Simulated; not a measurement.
All-electron atom: Es19+ in [Hg].

All-electron calculation, scalar-relativistic Kohn-Sham, LDA (Slater exchange, VWN5 correlation), spin-polarised, spherical densities, finite nucleus; Fermi nuclear charge, rms radius 5.85 fm (estimated from 0.836 A^(1/3) + 0.57 fm). Program: a radial shooting solver on a logarithmic mesh with Libxc functionals.

Energy parts (eV):
| part | energy |
|---|---|
| total | -916105.35 |
| kinetic | 1113581.91 |
| electron-nucleus | -2318973.20 |
| Hartree | 303077.43 |
| exchange-correlation | -13791.49 |

Orbitals (lengths in bohr, moments of r in powers of bohr; r(90%) holds 90 % of the orbital's charge):
orbital  occ.  eigenvalue (eV)      <r^2>  r(90%)
1s          2        -139305.2  0.0002116  0.0228
2s          2        -27149.44   0.003129  0.0803
2p          6        -22017.88   0.002918  0.0799
3s          2        -7325.307    0.02007   0.195
3p          6        -5924.376    0.02219   0.207
3d         10        -4840.679    0.01860   0.195
4s          2        -2245.034    0.09091   0.406
4p          6        -1787.512     0.1082   0.445
4d         10        -1374.589     0.1167   0.470
4f         14        -955.4907     0.1100   0.472
5s          2        -818.6577     0.3598   0.797
5p          6        -666.4574     0.4499   0.894
5d         10        -517.5381     0.5608    1.01
6s          2        -395.3907      1.212    1.44

The highest occupied level is 6s at -395.39 eV. Summed over all electrons, <r^2> = 15.37 bohr^2, which gives a Langevin (diamagnetic) susceptibility term of -12.2 x 10^-6 cm^3/mol.

Timing: the run behind this took 0.34 s on one thread (processor not recorded).
